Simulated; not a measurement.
Results of a calculation; reference values are marked as such.
Yb3+, configuration [Kr] 4d10 4f13 5s1 5p6 6s1 (not the ground configuration). Code: a radial shooting solver on a logarithmic mesh with Libxc functionals. Model: Dirac Kohn-Sham, LDA (Slater exchange, Perdew-Wang correlation), spin-unpolarised, spherical densities, point nucleus; open shells are shared between the two j in proportion to 2j + 1.

Normalised radial functions P(r) = r R(r) (large component), r in bohr:

r            5s1/2   4f7/2
0.0009649   0.0533  0.0000
0.001123    0.0600  0.0000
0.001308    0.0674  0.0000
0.00151     0.0750  0.0000
0.001758    0.0838  0.0000
0.002047    0.0932  0.0000
0.002364    0.1028  0.0000
0.002752    0.1135  0.0000
0.003204    0.1245  0.0000
0.0037      0.1351  0.0000
0.004307    0.1460  0.0000
0.005014    0.1563  0.0000
0.005791    0.1649  0.0000
0.006741    0.1720  0.0000
0.007848    0.1760  0.0000
0.009063    0.1760  0.0000
0.01055     0.1707  0.0001
0.01228     0.1584  0.0001
0.01419     0.1393  0.0002
0.01651     0.1098  0.0003
0.01923     0.0700  0.0006
0.0222      0.0229  0.0010
0.02585    -0.0355  0.0017
0.03009    -0.0999  0.0028
0.03475    -0.1617  0.0047
0.04046    -0.2204  0.0078
0.0471     -0.2628  0.0129
0.05439    -0.2780  0.0205
0.06332    -0.2575  0.0330
0.07372    -0.1925  0.0519
0.08514    -0.0899  0.0783
0.09911     0.0517  0.1182
0.1154      0.2046  0.1740
0.1333      0.3282  0.2448
0.1551      0.3978  0.3407
0.1806      0.3708  0.4590
0.2086      0.2423  0.5889
0.2428      0.0147  0.7379
0.2827     -0.2542  0.8871
0.3264     -0.4735  1.0143
0.38       -0.5866  1.1172
0.4424     -0.5223  1.1740
0.5109     -0.2934  1.1789
0.5948      0.0752  1.1336
0.6925      0.4839  1.0446
0.7997      0.8173  0.9310
0.931       1.0390  0.7930
1.084       1.0944  0.6489
1.252       1.0064  0.5163
1.457       0.8129  0.3882
1.696       0.5797  0.2777
1.959       0.3739  0.1918
2.281       0.2059  0.1216
2.655       0.0976  0.0714
3.066       0.0411  0.0395
3.57        0.0137  0.0190
4.156       0.0037  0.0080
4.799       0.0008  0.0030
5.587       0.0001  0.0009
6.505       0.0000  0.0002
7.512       0.0000  0.0000
8.745       0.0000  0.0000

5s1/2: eigenvalue -92.527 eV, 4 radial nodes at r = 0.0236, 0.0940, 0.245, 0.578 bohr, <r> = 1.17 bohr, 90 % of the charge inside 1.69 bohr. 4f7/2: eigenvalue -43.031 eV, 0 radial nodes, <r> = 0.725 bohr, 90 % of the charge inside 1.23 bohr.

The calculation behind this took 0.25 s of wall time on one thread (processor not recorded).
